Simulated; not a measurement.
Ideal-gas functions of `[OH][Ge]([F])([F])[SH]` at 500 K and 1 bar, from a frequency run at PBE0-D4/def2-TZVP.

Molar mass 160.69 g/mol, point group C1 (symmetry number 1), electronic degeneracy 1, moments of inertia 143.317, 239.431, 248.455 u Å². Harmonic wavenumbers (cm⁻¹, unscaled): 90, 149, 170, 199, 242, 258, 275, 444, 718, 734, 760, 787, 936, 2707, 3871.

Use S(trans) = R[1.5 ln M + 2.5 ln T − 1.1517]; rotational temperatures θ = 24.2544 K / I; S(rot) = R[ln(√π/σ · √(T³/θAθBθC)) + 1.5]; for each mode x = 1.438777 ν̃/T, S = R[x/(eˣ − 1) − ln(1 − e⁻ˣ)] and H = RT x/(eˣ − 1); 1 cm⁻¹ = 0.0119627 kJ/mol; R = 8.31446 J/(mol·K).

Question: By hand: the entropy, in J/(mol·K).

Answer: Translation 183.0. Rotation: θ = 0.1692, 0.1013, 0.0976 K, giving 121.3. Vibration, mode by mode: 19.57, 15.42, 14.34, 13.06, 11.49, 10.98, 10.47, 6.82, 3.62, 3.49, 3.29, 3.09, 2.21, 0.03, 0.00, in all 117.9. Electronic 0.0. Sum 422.2 J/(mol·K).

Question: By hand: H − E and G − E in kJ/mol, counted from the electronic energy.

Answer: Zero-point energy ½ × 12340 × 0.0119627 = 73.8; thermal vibration 29.3; translation, rotation and pV give 4 RT = 16.6. H − E = 119.7 kJ/mol, and G − E = 119.7 − 500 × 422.2/1000 = -91.4 kJ/mol.

Vibration gives 28 % of the entropy, 35.0 J/(mol·K) of it from the modes under 150 cm⁻¹: soft modes count most, and the harmonic formula is weakest for them. The sum counts one conformer and one mirror image; others add a mixing term.

Wall-clock times of runs on this molecule (7 atoms): PBE0-D4/def2-TZVP relaxation, 43 s; PBE0-D4/def2-TZVP vibrational analysis, 88 s. They ran on 4 threads of Arm Neoverse V2. The hosts were shared, and the program was a development build.
